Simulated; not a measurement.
The same path of Cl2GeH2 + H2S (8 atoms, charge 0, multiplicity 1) was run twice with different band settings. Lost on the way: Ge1–H2, S6–H8. Made: Ge1–S6, H2–H8.

The calculation used an electronic-structure code, RKS PBE0-D4/def2-SVP.

Relaxed end points:

```xyz
8
Properties=species:S:1:pos:R:3
Ge -0.164 -0.353 -0.099
H -0.709 -0.165 1.313
Cl 1.926 -0.877 0.020
Cl -0.306 1.519 -1.161
H -0.846 -1.416 -0.964
S 1.358 2.217 2.286
H 1.089 2.695 1.052
H 2.262 1.340 1.798
```

```xyz
8
Properties=species:S:1:pos:R:3
Ge 0.619 0.472 -0.563
H -0.595 0.014 3.275
Cl 2.363 -0.433 -1.436
Cl -0.586 1.316 -2.118
H -0.173 -0.629 0.148
S 1.214 2.181 0.699
H 2.112 1.446 1.395
H -0.344 0.592 2.845
```

Common settings: movable images 5; climbing image yes; optimiser quadratic models (default); start path through a guess of the saddle point; force threshold 0.05 eV/Å; iteration limit 60; end points relaxed.

| run | spring |
| --- | --- |
| 1 | 5.0 eV/Å² |
| 2 | 50.0 eV/Å² |

Problem. What does each run give, and how far can it be trusted?

Solution. Run 1: converged after 24 iterations, highest image 2.225 eV above the first end. Neighbouring images differ by up to 2.0 eV, so the band resolves the path poorly. A vibrational analysis at the climbing image gives one clearly imaginary mode, 1414i cm⁻¹: a first-order saddle point.
Run 2: converged after 31 iterations, highest image 2.220 eV above the first end. Neighbouring images differ by up to 2.1 eV, so the band resolves the path poorly. The order of the stationary point at the top wasn't checked.
The orbitals stay closed-shell, which can raise the energy where a bond breaks towards radicals; this wasn't checked here.

Wall times: PBE0-D4/def2-SVP relaxation (2 runs, 8 atoms), 18 to 69 s each; PBE0-D4/def2-SVP vibrational analysis, 60 s; PBE0-D4/def2-SVP path search (2 runs, 8 atoms), 3.5 to 4.2 min each. They ran on 2 threads of Intel Xeon 6975P-C (Granite Rapids). Launch command: `dft run input.yaml --threads 2 --pin off --max-ram 3072MiB --backend cpu --events-out ev --progress --plain --runs-dir out`. This isn't a like-for-like benchmark. The hosts were shared with other jobs. The program was a development build.
